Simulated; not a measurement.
C8H18O can be A, `CC(C)COC(C)(C)C`, or B, `CCCCOCCCC`.

Computed with an electronic-structure code on PBE0-D4/def2-TZVP structures; ΔE is electronic, products minus reactants. CBS: MP2 limit from def2 TZ/QZ plus the TZ coupled-cluster correction, frozen cores. Functionals use def2-TZVPP. B3LYP here is the variant with VWN-RPA as its local correlation; programs differ in this. Each species was taken in one conformer, which may not be the lowest.

A:

Z-matrix (Å, degrees):
```
C
C 1 1.520
H 1 1.091 2 111.0
H 1 1.095 2 110.5 3 -119.9
H 1 1.093 2 111.1 3 120.7
C 2 1.518 1 111.3 3 56.4
C 2 1.521 1 111.5 3 179.4
H 2 1.097 1 108.5 3 -60.9
O 6 1.404 2 108.8 1 -62.4
H 6 1.101 2 108.9 1 59.2
H 6 1.099 2 109.4 1 176.4
H 7 1.092 2 111.0 1 57.8
H 7 1.093 2 111.7 1 178.2
H 7 1.095 2 110.9 1 -61.5
C 9 1.427 6 117.9 2 169.4
C 15 1.524 9 111.3 6 55.0
C 15 1.525 9 110.6 6 -68.6
C 15 1.519 9 103.9 6 173.4
H 16 1.092 15 110.1 9 172.3
H 16 1.092 15 110.4 9 52.8
H 16 1.092 15 111.9 9 -68.2
H 17 1.092 15 110.1 9 -53.9
H 17 1.092 15 110.2 9 -173.5
H 17 1.092 15 112.0 9 67.0
H 18 1.092 15 110.1 9 58.5
H 18 1.092 15 110.2 9 -60.8
H 18 1.092 15 110.8 9 178.7
```

B:

Z-matrix (Å, degrees):
```
C
C 1 1.519
H 1 1.092 2 111.6
H 1 1.094 2 111.1 3 120.2
H 1 1.093 2 111.1 3 -120.2
C 2 1.520 1 112.9 3 -180.0
H 2 1.096 1 109.5 3 58.0
H 2 1.096 1 109.5 3 -57.8
C 6 1.517 2 112.4 1 -179.1
H 6 1.095 2 110.1 1 -58.0
H 6 1.096 2 109.5 1 58.7
O 9 1.409 6 112.9 2 178.8
H 9 1.100 6 110.0 2 -56.8
H 9 1.094 6 109.7 2 60.4
C 12 1.409 9 114.4 6 85.4
C 15 1.517 12 112.9 9 85.4
H 15 1.100 12 110.8 9 -38.5
H 15 1.095 12 106.3 9 -154.3
C 16 1.520 15 112.4 12 178.8
H 16 1.096 15 109.7 12 -59.1
H 16 1.095 15 108.5 12 56.8
C 19 1.519 16 112.9 15 -179.1
H 19 1.096 16 109.4 15 58.6
H 19 1.096 16 109.3 15 -57.0
H 22 1.093 19 111.1 16 59.8
H 22 1.094 19 111.1 16 -59.8
H 22 1.092 19 111.6 16 -180.0
```

Problem. Which isomer does CCSD(T)/CBS put lower? Give the gap. (Estimate.)

Solution. Computed: A, by 9.2 kcal/mol.

Problem. Give E(B) − E(A) in kcal/mol with B3LYP-D4, PBE0-D4, B3LYP, B2PLYP, HF/def2-TZVPP, CCSD/def2-TZVPP, r2SCAN-D4. (An estimate is asked.)

Solution. The program gave: B3LYP-D4 7.8, PBE0-D4 7.6, B3LYP 4.7, B2PLYP 7.0, HF/def2-TZVPP 3.7, CCSD/def2-TZVPP 8.4, r2SCAN-D4 9.2. None reverses the order clearly.

Largest T1 diagnostic: 0.010.

In def2-TZVPP, CCSD(T) changes the Hartree–Fock value by +5.7 kcal/mol (the triples alone add +1.0 kcal/mol) and MP2 changes it by +6.9 kcal/mol. The D4 term adds +3.1 kcal/mol with B3LYP and +1.8 kcal/mol with PBE0; it sums over pairs of atoms, weighted by their polarisabilities, and B3LYP, whose exchange is more repulsive, gets the larger term.

Wall-clock times of runs on species here (27 atoms): r2SCAN-D4/def2-TZVPP single point (2 runs), 3 to 8 s each; B3LYP-D4/def2-TZVPP single point (2 runs), 6.5 to 9 s each; PBE0-D4/def2-TZVPP single point (2 runs), 8.5 to 9.5 s each; PBE0-D4/def2-TZVP relaxation (2 runs), 27 to 49 s each; CCSD(T)/def2-TZVPP single point (2 runs), 57 to 62 s each. They ran on one NVIDIA H100 GPU, with 4 to 5 threads of AMD EPYC 7R13. The hosts and some GPUs were shared with other jobs. The program was a development build.
